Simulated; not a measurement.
`[Cl][Al]1[CH]=[CH]1`. Total charge 0; spin multiplicity 1.

```xyz
6

Cl    2.7957   -1.3324   -0.5933
Al    0.9581   -0.4566   -0.2033
C    -0.8707   -0.2667   -0.1839
C    -0.2370    0.7946    0.4190
H    -1.9429   -0.4077   -0.3084
H    -0.7033    1.6688    0.8699
```

Task: What are the harmonic wavenumbers in cm⁻¹ at PBE0-D4/def2-TZVP (finite differences of forces, unscaled)? (Best estimate.)

Result: Computed: 165, 168, 440, 667, 708, 859, 964, 1045, 1191, 1417, 3129, 3148.

Task: Is this a minimum?

Result: Yes, all 12 modes are real.

Task: Give the ideal-gas thermochemistry at 298.15 K and 1 bar (rigid rotor, harmonic oscillator; point group C2v, symmetry number 2).

Result: Zero-point energy 83.1 kJ/mol; H(298) − E = 98.0 kJ/mol; entropy 292.7 J/(mol·K), of which translation 164.8, rotation 99.4, vibration 28.6; G(298) − E = 10.8 kJ/mol.

Task: Rotational constants (cm⁻¹)?

Result: 1.123, 0.07424, 0.06964.

Wall-clock times of runs on this molecule (6 atoms): PBE0-D4/def2-TZVP relaxation, 18 s; PBE0-D4/def2-TZVP vibrational analysis, 74 s. They ran on 2 threads of Arm Neoverse V1. The hosts were shared with other jobs. The program was a development build.
